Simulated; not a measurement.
Species: neutral neptunium. Configuration: [Rn] 5f5 6d1 7s1 (not the ground configuration).

Method: Dirac Kohn-Sham, BLYP, spin-unpolarised, spherical densities, point nucleus; open shells fill j = l - 1/2 first; computed with a radial shooting solver on a logarithmic mesh with Libxc functionals.

Energy parts (hartree):
total: -28880.7784
kinetic: 35666.9706
electron-nucleus: -74822.2835
Hartree: 10764.5151
exchange-correlation: -489.9806

Orbitals (lengths in bohr, moments of r in powers of bohr; r(max) is where P^2 peaks):
orbital  occ.  eigenvalue (hartree)    r(max)   <1/r>  small-component weight
1s1/2       2             -4371.100  0.007950   125.6                1.31e-01
2s1/2       2             -819.5335   0.04771   31.79                3.09e-02
2p1/2       2             -790.2992   0.03396   31.66                3.10e-02
2p3/2       4             -641.7144   0.04303   23.08                2.61e-02
3s1/2       2             -207.4606    0.1348   11.54                1.06e-02
3p1/2       2             -194.2198    0.1247   11.43                1.06e-02
3p3/2       4             -159.8843    0.1427   9.158                9.13e-03
3d3/2       4             -139.0960    0.1096   9.062                9.02e-03
3d5/2       6             -132.1764    0.1144   8.610                8.66e-03
4s1/2       2             -53.07214    0.2998   4.946                3.87e-03
4p1/2       2             -47.09720    0.2957   4.829                3.77e-03
4p3/2       4             -38.09611    0.3305   4.049                3.21e-03
4d3/2       4             -28.63498    0.3181   3.870                3.00e-03
4d5/2       6             -26.98654    0.3281   3.711                2.86e-03
4f5/2       6             -14.54468    0.2783   3.448                2.52e-03
4f7/2       8             -14.11115    0.2827   3.389                2.47e-03
5s1/2       2             -11.72124    0.6214   2.200                1.26e-03
5p1/2       2              -9.38620    0.6389   2.086                1.16e-03
5p3/2       4              -7.22803    0.7111   1.795                9.65e-04
5d3/2       4              -3.82502    0.7670   1.571                7.68e-04
5d5/2       6              -3.50556    0.7907   1.511                7.25e-04
5f5/2       5              -0.02583     1.025  0.9090                2.93e-04
6s1/2       2              -1.68486     1.326  0.9174                2.99e-04
6p1/2       2              -1.02050     1.450  0.8051                2.34e-04
6p3/2       4              -0.68636     1.657  0.6777                1.73e-04
6d3/2       1              -0.04503     2.501  0.3582                4.60e-05
7s1/2       1              -0.12867     3.573  0.2935                3.11e-05

The highest occupied level is 5f5/2 at -0.703 eV. Summed over all electrons, <r^2> = 100.7 bohr^2, which gives a Langevin (diamagnetic) susceptibility term of -79.8 x 10^-6 cm^3/mol.

Empty levels of this run are not shown, since the potential may be unsettled where no density lies.

The run behind this took 0.44 s of wall time on one thread (processor not recorded).
